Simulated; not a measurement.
`OC(O)[O][GeH3]` + NH₃ → `NC(O)O` + `[OH][GeH3]`  (substitution at a C–O bond)

Gas-phase electronic energies from the program, PBE0-D4/def2-TZVP geometries. CBS: MP2 limit from def2 TZ/QZ plus the TZ coupled-cluster correction, frozen cores. This one scheme is used for every species. Functionals use def2-TZVPP. For Ge outer-core shells are correlated without core-valence functions, which leaves a few kJ/mol of doubt a bond. Scalar relativity is left out up to krypton. One conformer a species, not always the lowest.

```
         level  ΔE (kcal/mol)  difference from CCSD(T)/CBS
        PBE-D4            1.8                         -0.2
     r2SCAN-D4            2.6                          0.6
       PBE0-D4            1.8                         -0.2
       ωB97M-V            2.4                          0.4
        B2PLYP            1.7                         -0.3
        r2SCAN            2.4                          0.4
 HF/def2-QZVPP            2.0                          0.0
MP2/def2-QZVPP            1.7                         -0.3
 MP2/CBS(def2)            1.6                         -0.4
CCSD/CBS(def2)            1.8                         -0.2
   CCSD(T)/CBS            2.0                            0
```

Largest T1 diagnostic among the species: 0.012.

The D4 term adds +1.2 kcal/mol with B3LYP and +0.7 kcal/mol with PBE0; it sums over pairs of atoms, weighted by their polarisabilities, and B3LYP, whose exchange is more repulsive, gets the larger term.

B3LYP here is the variant with VWN-RPA as its local correlation; programs differ in this.

CCSD(T)/CBS has its own doubt, a few kJ/mol and more with outer-core shells, so smaller differences from it don't rank the levels.

Wall times of runs on species here (4 to 11 atoms): B97M-V/def2-TZVPP single point (3 runs), 1.1 to 7 s each; r2SCAN-D4/def2-TZVPP single point (4 runs), 0.75 to 6.5 s each; PBE0-D4/def2-TZVP relaxation (4 runs), 2.2 to 51 s each; CCSD(T)/def2-TZVPP single point (4 runs), 1.6 s to 6.8 min each. They ran on 2 to 4 threads of various AMD EPYC, Arm Neoverse and Intel Xeon processors. The hosts were shared, so the times are rough. The program was a development build.
